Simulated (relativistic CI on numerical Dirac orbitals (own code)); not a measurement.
Calculated at this level of theory: Dirac-Coulomb-Breit CI, separate exchange-only KLI orbitals for each configuration, QED by a radiative potential, unscaled Slater integrals (own radial code, finite nucleus).

CI space (outside the closed core [Ne]): 3s²3p⁶3d⁹, 3s²3p⁵3d¹⁰, 3s3p⁶3d¹⁰, 3s²3p⁶3d⁸4s, 3s²3p⁶3d⁸4p, 3s²3p⁴3d¹⁰4s, 3s²3p⁶3d⁸4d, 3s²3p⁵3d⁹4s, 3s²3p⁴3d¹⁰4p, 3s²3p⁶3d⁸4f, 3s²3p⁴3d¹⁰4d, 3s²3p⁵3d⁹4p, 3s3p⁵3d¹⁰4s, 3s²3p⁶3d⁷4s², 3s3p⁵3d¹⁰4p, 3s²3p⁵3d⁹4d, 3s²3p⁶3d⁷4s4p, 3s3p⁶3d⁹4s, 3s²3p⁵3d⁹4f, 3s3p⁵3d¹⁰4d, 3s²3p⁶3d⁸5s, 3s²3p⁶3d⁷4s4d, 3s²3p⁶3d⁷4p², 3p⁶3d¹⁰4s, 3s²3p⁶3d⁸5p, 3s²3p⁵3d⁸4s², 3s3p⁶3d⁹4p, 3s²3p⁶3d⁷4p4d, 3s²3p⁶3d⁸5d, 3p⁶3d¹⁰4p, 3s²3p⁵3d⁸4s4p, 3s²3p⁶3d⁸5f, 3s²3p⁶3d⁸5g, 3s²3p⁶3d⁷4d², 3s3p⁶3d⁹4d, 3p⁶3d¹⁰4d. Levels of other configurations are missing.

At this charge energies of transitions that change n are usually good to better than 1 %, and those within a shell (Δn = 0) to a few per cent.

Outline of the computed level scheme of Pa LXV. Lowest level of each configuration: 3s²3p⁶3d⁹ ²D5/2 at 0.00 eV; 3s²3p⁵3d¹⁰ ²P°3/2 at 689.99 eV; 3s3p⁶3d¹⁰ ²S1/2 at 1907.23 eV; 3s²3p⁶3d⁸4s ⁴F9/2 at 2681.23 eV; 3s²3p⁶3d⁸4p ⁴D°7/2 at 2821.04 eV.

Some strong electric-dipole decays among the lowest 45 levels: 3s²3p⁶3d⁸4p ²D°3/2 → 3s²3p⁶3d⁹ ²D3/2 (3.7e+13 s⁻¹); 3s²3p⁶3d⁸4p ²P°3/2 → 3s²3p⁶3d⁹ ²D5/2 (3.0e+13 s⁻¹); 3s²3p⁵3d¹⁰ ²P°1/2 → 3s²3p⁶3d⁹ ²D3/2 (2.8e+13 s⁻¹); 3s3p⁶3d¹⁰ ²S1/2 → 3s²3p⁵3d¹⁰ ²P°3/2 (2.7e+13 s⁻¹); 3s²3p⁶3d⁸4p ²D°5/2 → 3s²3p⁶3d⁹ ²D5/2 (2.5e+13 s⁻¹); 3s²3p⁶3d⁸4p ²F°7/2 → 3s²3p⁶3d⁹ ²D5/2 (2.4e+13 s⁻¹); 3s²3p⁶3d⁸4p ²D°5/2 → 3s²3p⁶3d⁹ ²D5/2 (2.2e+13 s⁻¹); 3s²3p⁶3d⁸4p ⁴D°3/2 → 3s²3p⁶3d⁹ ²D5/2 (2.0e+13 s⁻¹).

LS names give the leading component of a level, which can be under half, so a name can repeat, a term be missing and a line seem to break the LS rules.

Timing: the run behind this needed 3 s of wall time on one thread (processor not recorded).
